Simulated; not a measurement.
Consider the redistribution: `C[O][SnH]([SH])[Cl]` + `FB(F)O[SiH3]` → `C[O][SnH]([F])[Cl]` + `FB(S)O[SiH3]`.

Calculated with an electronic-structure code (gas phase, PBE0-D4/def2-TZVP geometries, no zero-point term in ΔE). CCSD(T)/CBS is the MP2 limit (def2-TZVPP, def2-QZVPP) plus CCSD(T) − MP2 in def2-TZVPP, frozen cores. Functionals use def2-TZVPP. Elements past krypton have def2 core potentials. For Sn outer-core shells are correlated without core-valence functions, which leaves a few kJ/mol of doubt a bond. Each species was taken in one conformer, which may not be the lowest.

```tsv
level	ΔE (kJ/mol)	difference from CCSD(T)/CBS
LDA (SPW92)	87.8	-0.6
revPBE-D4	75.9	-12.5
r2SCANh-D4	87.8	-0.6
r2SCAN0-D4	92.4	4.0
BHLYP-D4	95.7	7.3
ωB97M-V	87.9	-0.5
PBE-QIDH	92.7	4.3
BLYP	78.8	-9.6
r2SCAN	84.0	-4.4
r2SCANh	87.4	-1.0
CAM-B3LYP	85.1	-3.3
LC-ωPBE	79.0	-9.4
MP2/def2-SVP	96.8	8.4
CCSD/def2-TZVPP	93.9	5.5
MP2/def2-QZVPP	90.5	2.1
MP2/CBS(def2)	90.1	1.7
CCSD(T)/CBS	88.4	0
```

(1) What do rigid-rotor, harmonic-oscillator terms from PBE0-D4/def2-TZVP frequencies (298.15 K, 1 bar) make of the CCSD(T)/CBS value? (Estimate.)

Largest T1 diagnostic among the species: 0.014.

Results:

(1) Computed: ΔZPE = -0.6 kJ/mol, ΔH = +87.1 kJ/mol, ΔS = -7 J/(mol·K), ΔG = +89.2 kJ/mol. Modes under 50 cm⁻¹ make the entropy rough.

Leaving LDA and LC-ωPBE aside and taking each functional with its dispersion term where it has one, the values spread over 19.8 kJ/mol, from revPBE-D4 to BHLYP-D4. LDA lies +8.7 kJ/mol from PBE without D4. From r2SCAN to r2SCAN0 (25 % exact exchange), in def2-TZVPP and without D4, ΔE moves by +8.0 kJ/mol.

CCSD(T)/CBS has its own doubt, a few kJ/mol and more with outer-core shells, so smaller differences from it don't rank the levels.

Wall-clock times of runs on species here (8 to 10 atoms): revPBE-D4/def2-TZVPP single point (4 runs), 1.3 to 3 s each; BHLYP-D4/def2-TZVPP single point (4 runs), 2 to 4.4 s each; r2SCANh-D4/def2-TZVPP single point (4 runs), 2.8 to 8 s each; CCSD(T)/def2-SVP single point (4 runs), 2.7 to 6.5 s each; MP2/def2-QZVPP single point (4 runs), 12 to 28 s each; PBE0-D4/def2-TZVP vibrational analysis (4 runs), 67 s to 3 min each. They ran on 2 to 4 threads of Arm Neoverse N1 (where recorded). Some hosts were shared with other jobs. The program was a development build.
